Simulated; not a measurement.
The thulium ion Tm8+, 61 electrons, occupied as [Kr] 4d10 4f(5/2: 6, 7/2: 2) 5s2 5p(1/2: 2, 3/2: 3) (not the ground configuration).

All-electron calculation, Dirac Kohn-Sham, BLYP, spin-unpolarised, spherical densities, finite nucleus; Fermi nuclear charge, rms radius 5.2256 fm. Program: a radial shooting solver on a logarithmic mesh with Libxc functionals.

Energy parts (Ry):
| part | energy |
|---|---|
| total | -27126.4786 |
| kinetic | 30040.0699 |
| electron-nucleus | -66544.6509 |
| Hartree | 9941.4537 |
| exchange-correlation | -563.3513 |

Orbitals (lengths in bohr, moments of r in powers of bohr; r(90%) holds 90 % of the orbital's charge):
orbital  occ.  eigenvalue (Ry)  r(90%)  small-component weight
1s1/2       2        -4363.168  0.0363                6.68e-02
2s1/2       2        -745.4259   0.131                1.50e-02
2p1/2       2        -711.1274   0.116                1.50e-02
2p3/2       4        -639.0898   0.126                1.38e-02
3s1/2       2        -176.8275   0.324                4.84e-03
3p1/2       2        -161.7158   0.316                4.78e-03
3p3/2       4        -146.5128   0.335                4.42e-03
3d3/2       4        -120.6779   0.308                4.30e-03
3d5/2       6        -117.3586   0.313                4.20e-03
4s1/2       2        -44.03920   0.708                1.59e-03
4p1/2       2        -37.93475   0.728                1.51e-03
4p3/2       4        -34.40568   0.771                1.38e-03
4d3/2       4        -24.31777   0.824                1.21e-03
4d5/2       6        -23.65938   0.838                1.17e-03
5s1/2       2        -13.17180    1.55                4.22e-04
4f5/2       6        -11.23307    1.01                8.48e-04
5p1/2       2        -11.18967    1.67                3.71e-04
4f7/2       2        -11.11527    1.02                8.35e-04
5p3/2       3        -10.51158    1.76                3.40e-04

The highest occupied level is 5p3/2 at -143.02 eV. The electron density at the nucleus is 9.504e+05 e/bohr^3. Summed over all electrons, <r^2> = 21.69 bohr^2, which gives a Langevin (diamagnetic) susceptibility term of -17.2 x 10^-6 cm^3/mol. The density falls to 0.001 e/bohr^3 at r = 2.56 bohr.

Cost: the calculation behind this took 0.2 s of wall time on one thread (processor not recorded).
